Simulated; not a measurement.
Reactions of C$_{2}$H$_{5}$BrSi (`Br[SiH]1CC1`).

Isolated molecules relaxed with PBE0-D4/def2-TZVP; ΔE leaves out vibrations. CBS: MP2 limit from def2 TZ/QZ plus the TZ coupled-cluster correction, frozen cores. This one scheme is used for every species. DFT in def2-TZVPP. For Br outer-core shells are correlated without core-valence functions, which leaves a few kJ/mol of doubt a bond. Scalar relativity is left out up to krypton. Each species was taken in one conformer, which may not be the lowest.

```json
{"reaction": "`Br[SiH]1CC1` + fluoromethane → `FC[SiH]1CC1` + HBr", "ωB97X-V (kJ/mol)": "111", "HF/CBS(def2) (kJ/mol)": "126", "CCSD(T)/CBS(def2) (kJ/mol)": "115"}
{"reaction": "`Br[SiH]1CC1` + `FC(F)[SiH3]` → `F[SiH]1CC1` + `FC([SiH3])Br`", "ωB97X-V (kJ/mol)": "-37", "HF/CBS(def2) (kJ/mol)": "-37", "CCSD(T)/CBS(def2) (kJ/mol)": "-46"}
{"reaction": "`Br[SiH]1CC1` → `C=C[SiH2]Br`", "ωB97X-V (kJ/mol)": "-31", "HF/CBS(def2) (kJ/mol)": "-73", "CCSD(T)/CBS(def2) (kJ/mol)": "-42"}
{"reaction": "`Br[SiH]1CC1` + HCl → `Cl[SiH]1CC1` + HBr", "ωB97X-V (kJ/mol)": "-2", "HF/CBS(def2) (kJ/mol)": "-4", "CCSD(T)/CBS(def2) (kJ/mol)": "1"}
{"reaction": "`Br[SiH]1CC1` + H–F → `F[SiH]1CC1` + HBr", "ωB97X-V (kJ/mol)": "-36", "HF/CBS(def2) (kJ/mol)": "-50", "CCSD(T)/CBS(def2) (kJ/mol)": "-27"}
{"reaction": "`Br[SiH]1CC1` → `C=C([SiH3])Br`", "ωB97X-V (kJ/mol)": "111", "HF/CBS(def2) (kJ/mol)": "85", "CCSD(T)/CBS(def2) (kJ/mol)": "102"}
{"reaction": "`Br[SiH]1CC1` + CH₃SH → `CS[SiH]1CC1` + HBr", "ωB97X-V (kJ/mol)": "34", "HF/CBS(def2) (kJ/mol)": "48", "CCSD(T)/CBS(def2) (kJ/mol)": "34"}
{"reaction": "`Br[SiH]1CC1` → `[SiH3]/C=C/Br`", "ωB97X-V (kJ/mol)": "110", "HF/CBS(def2) (kJ/mol)": "83", "CCSD(T)/CBS(def2) (kJ/mol)": "103"}
{"reaction": "`Br[SiH]1CC1` + `ClC1=NCO1` → `Cl[Si]1(Br)CC1` + `C1=NCO1`", "ωB97X-V (kJ/mol)": "-137", "HF/CBS(def2) (kJ/mol)": "-149", "CCSD(T)/CBS(def2) (kJ/mol)": "-143"}
{"reaction": "`Br[SiH]1CC1` + `O[Si]Cl` → `Cl[SiH]1CC1` + `O[Si]Br`", "ωB97X-V (kJ/mol)": "1", "HF/CBS(def2) (kJ/mol)": "-1", "CCSD(T)/CBS(def2) (kJ/mol)": "1"}
```

Largest T1 diagnostic: 0.015, for `C1=NCO1`.

Wall-clock times of runs on species here (2 to 13 atoms): PBE0-D4/def2-TZVPP single point (20 runs), 0.15 to 9.6 s each; wB97X-V/def2-TZVPP single point (20 runs), 0.4 to 21 s each; PBE0-D4/def2-TZVP relaxation (20 runs), 0.65 to 75 s each; CCSD(T)/def2-TZVPP single point (20 runs), 0.25 s to 3.3 min each; PBE0-D4/def2-TZVP vibrational analysis (14 runs), 1.2 s to 3.4 min each. They ran on 2 to 4 threads of various AMD EPYC, Arm Neoverse and Intel Xeon processors (where recorded). Some hosts were shared, so the times are rough. The program was a development build.
